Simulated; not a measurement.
A set of 12 reactions (redistribution), with CCSD(T)/CBS values in kJ/mol:

```
                                                                                       reaction      ΔE
               `O/C([SiH3])=C\Cl` + `[OH][GeH2][CH2]Cl` → `O[SiH2]/C(O)=C\Cl` + `Cl[CH2][GeH3]`   -49.4
       `[OH][Ga]([OH])[O][SiH3]` + `SC1=N[SiH2]1` → `[OH][Ga]([OH])[SH]` + `[SiH3]OC1=N[SiH2]1`    -4.4
                                          `N[SiH](F)CCl` + `O=CBBr` → `N[SiH](C=O)CCl` + `FBBr`    18.0
                         `C1[SiH2][SiH2]S1` + `NC(O)N[SiH3]` → `O[SiH]1CS[SiH2]1` + `NCN[SiH3]`  -126.9
                         `CC(C)(C)O[Si]Cl` + `[OH][Sn][OH]` → `CC(C)(C)O[Si]O` + `[OH][Sn][Cl]`   -57.9
              `[OH][Ga]([OH])[O][SiH3]` + `[F][InH2]` → `[OH][Ga]([OH])[F]` + `[SiH3][O][InH2]`     6.5
                                `COB(C)O[SiH3]` + `C=N[SiH2]N` → `COB(C)N` + `C=N[SiH2]O[SiH3]`   -35.0
                                         `COB(N)S` + `[OH][Zn][SH]` → `NB(S)S` + `C[O][Zn][OH]`   122.3
                  `[SiH3]CC[AsH2]` + `O[SiH](F)C[SiH3]` → `F[SiH]([SiH3])C[SiH3]` + `OCC[AsH2]`   199.9
                        `C[Si](C)(Cl)Cl` + `[AlH2][BH]CCl` → `C[Si](Cl)(Cl)Cl` + `CC[BH][AlH2]`   -97.8
                                  `B[SiH2][SiH2]O` + `C[SiH2]F` → `B[SiH2]C` + `O[SiH2][SiH2]F`    31.0
`[NH2][Al]([F])[Cl]` + `C[N](C)[In]([OH])[Cl]` → `[F][Al]([Cl])[Cl]` + `C[N](C)[In]([NH2])[OH]`    56.6
```

Computed with an electronic-structure code on PBE0-D4/def2-TZVP structures; ΔE is electronic, products minus reactants. CCSD(T)/CBS is the MP2 limit (def2-TZVPP, def2-QZVPP) plus CCSD(T) − MP2 in def2-TZVPP, frozen cores. This one scheme is used for every species. Double bonds are as drawn, so ΔE can hold a change between cis and trans. Functionals use def2-TZVPP. B3LYP here is the variant with VWN-RPA as its local correlation; programs differ in this. def2 core potentials past Kr. For As, Br, Ga, Ge, In, Sn outer-core shells are correlated without core-valence functions, which leaves a few kJ/mol of doubt a bond. Scalar relativity is left out up to krypton. Each species was taken in one conformer, which may not be the lowest. Close contacts that the SMILES don't draw, and that count in the energies: Cl···B 2.18 Å in `[AlH2][BH]CCl`.

Question: Give the mean, mean absolute and largest difference (level minus CCSD(T)/CBS, kJ/mol) for: PBE-D4, B3LYP-D4, ωB97X-V, ωB97M-V, B2PLYP, r2SCAN, PBE0, B3LYP, SCS-MP2/def2-TZVPP, CCSD/def2-TZVPP, MP2/def2-QZVPP, SCS-MP2/def2-QZVPP, HF/CBS(def2), CCSD/CBS(def2). (An estimate is asked.)

Answer: the program gave:
```
             level  mean  mean absolute  largest
            PBE-D4  -1.2            7.8    -26.3
          B3LYP-D4  -0.7            3.0     -8.9
           ωB97X-V  -1.2            3.9    -11.0
           ωB97M-V  -0.1            2.9     -8.5
            B2PLYP   0.2            1.6      5.9
            r2SCAN   0.1            3.1      6.3
              PBE0  -1.2            4.9    -16.9
             B3LYP  -0.6            2.8      8.4
SCS-MP2/def2-TZVPP   0.5            3.3      8.0
   CCSD/def2-TZVPP  -0.2            2.0      4.1
    MP2/def2-QZVPP   0.8            3.4     14.0
SCS-MP2/def2-QZVPP   0.3            3.7      9.7
      HF/CBS(def2)  -0.5            9.6    -23.6
    CCSD/CBS(def2)  -0.5            2.1     -5.6
```

The largest T1 diagnostic in the set is 0.018, for `[OH][Sn][OH]` (customary mark 0.02).

CCSD(T)/CBS is a level of theory with its own doubt, and the functionals carry their triple-zeta basis error, so these figures describe this set and don't rank the functionals.

Wall times of runs on species here (4 to 17 atoms): PBE-D4/def2-TZVPP single point (47 runs), 0.5 to 16 s each on 2 to 4 threads, plus one NVIDIA H100 GPU for 7 of the runs; B3LYP-D4/def2-TZVPP single point (47 runs), 0.9 to 21 s each on 2 to 4 threads, plus one NVIDIA H100 GPU for 7 of the runs; wB97X-V/def2-TZVPP single point (47 runs), 1.4 to 23 s each on 2 to 4 threads, plus one NVIDIA H100 GPU for 7 of the runs; MP2/def2-QZVPP single point (38 runs), 3.8 to 52 s each on 2 to 4 threads, plus one NVIDIA H100 GPU for 9 of the runs; PBE0-D4/def2-TZVP relaxation (47 runs), 3.8 s to 3.3 min each on 2 to 4 threads, plus one NVIDIA H100 GPU for 9 of the runs; PBE0-D4/def2-TZVP vibrational analysis (30 runs), 8 s to 4.5 min each on 2 to 4 threads, plus one NVIDIA H100 GPU for 2 of the runs. They ran on various AMD EPYC, Arm Neoverse and Intel Xeon processors (where recorded). Some hosts and some GPUs were shared, and the program was a development build.
